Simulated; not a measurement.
`NC[NH][AlH2]` + `OC[SiH2][SiH3]` → `[AlH2][O]C[SiH2][SiH3]` + `NCN`  (ligand exchange at the Al–N bond)

Gas-phase electronic energies from the program, PBE0-D4/def2-TZVP geometries. CCSD(T)/CBS adds triple-zeta CCSD(T) − MP2 to the extrapolated MP2 energy (def2 sets, frozen cores). DFT in def2-TZVPP. One conformer a species, not always the lowest.

| level | ΔE (eV) |
| --- | --- |
| PBE | -0.38 |
| PBE0 | -0.39 |
| MP2/def2-TZVPP | -0.43 |
| CCSD/def2-TZVPP | -0.44 |

(1) What does CCSD(T)/CBS give? (An estimate is asked.)

Largest T1 diagnostic among the species: 0.014.

Results:

(1) The program gave: -0.42 eV. The listed levels differ from it by 0.04, 0.03, -0.01, -0.02 eV.

In def2-TZVPP, CCSD(T) changes the Hartree–Fock value by +0.09 eV (the triples alone add +0.01 eV) and MP2 changes it by +0.09 eV.

CCSD(T)/CBS has its own doubt, a few kJ/mol and more with outer-core shells, so smaller differences from it don't rank the levels.

Wall-clock times of runs on species here (9 to 14 atoms): PBE0-D4/def2-TZVPP single point (4 runs), 1.9 to 4.9 s each; CCSD(T)/def2-TZVPP single point (4 runs), 33 s to 17 min each. They ran on 2 to 4 threads of Arm Neoverse V1 or Arm Neoverse V2. The hosts were shared, and the program was a development build.
